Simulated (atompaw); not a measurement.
## Pseudopotential generation for oxygen (O): PAW (atompaw), PBE, scalar-relativistic.

atompaw 4.2.0.5 input, output lines left out:

```
O 8
GGA-PBE scalarrelativistic loggrid 1500 logderivrange -4 5 226
2 2 0 0 0 0
2 0 1.5
2 1 4.5
0 0 0
c
v
v
2
1.50 1.15 1.05 1.45
y
-1
n
y
1.65
n
y
0.05
y
0.45
n
custom rrkj vanderbiltortho besselshape
3 -0.5 troulliermartins
1.50
0.35
1.50
1.50
1.15
1.15
```

All-electron outer shells of the reference configuration (PBE, scalar-relativistic, ld1.x):

| shell | level (eV) | outermost node (bohr) | outermost maximum (bohr) |
| --- | --- | --- | --- |
| 1s | -515.06 | – | 0.13 |
| 2s | -24.20 | 0.28 | 0.87 |
| 2p | -9.25 | – | 0.82 |

**Question.** Does this generation succeed?

**Answer.** No. atompaw 4.2.0.5 stopped with "atompaw: The overlap operator has at least one negative eigenvalue!": the overlap operator built from these waves and projectors is not positive definite.

The atompaw run behind this lasted 0.98 s of wall time on one thread (processor not recorded).
